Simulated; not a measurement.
The numbers below are computed, except where a source is named.
Tl V, 77 electrons, occupied as [Xe] 4f14 5d9.

Code: a radial shooting solver on a logarithmic mesh with Libxc functionals. Model: scalar-relativistic Kohn-Sham, PW91, spin-polarised, spherical densities, finite nucleus; open shells are filled with parallel spins first (spin-orbit coupling, left out, can overturn this in heavy ions); Fermi nuclear charge, rms radius 5.4759 fm.

Energy parts (Ry):
| part | energy |
|---|---|
| total | -40477.1798 |
| kinetic | 45561.4404 |
| electron-nucleus | -100655.6559 |
| Hartree | 15374.3998 |
| exchange-correlation | -757.3641 |

Orbitals (lengths in bohr, moments of r in powers of bohr; r(max) is where P^2 peaks):
orbital	occ.	eigenvalue (Ry)	r(max)
1s up	1	-6294.007	0.01004
1s down	1	-6294.007	0.01004
2s up	1	-1123.570	0.05815
2s down	1	-1123.563	0.05815
2p up	3	-967.2663	0.04832
2p down	3	-967.2604	0.04832
3s up	1	-270.7999	0.1639
3s down	1	-270.7970	0.1639
3p up	3	-225.7876	0.1638
3p down	3	-225.7844	0.1638
3d up	5	-179.0405	0.1334
3d down	5	-179.0352	0.1334
4s up	1	-63.09151	0.3689
4s down	1	-63.08446	0.3689
4p up	3	-48.32803	0.3889
4p down	3	-48.32142	0.3889
4d up	5	-30.99222	0.3954
4d down	5	-30.98457	0.3954
4f up	7	-11.80867	0.3579
4f down	7	-11.79866	0.3578
5s up	1	-13.03064	0.8075
5s down	1	-12.98762	0.8069
5p up	3	-8.97987	0.9030
5p down	3	-8.92842	0.9021
5d up	5	-4.40272	1.098
5d down	4	-4.34718	1.098

The highest occupied level is 5d down at -59.146 eV. The density falls to 0.001 e/bohr^3 at r = 3.04 bohr. Spin moment in Bohr magnetons: 1.

Cost: the run behind this took 0.27 s of wall time on one thread (processor not recorded).
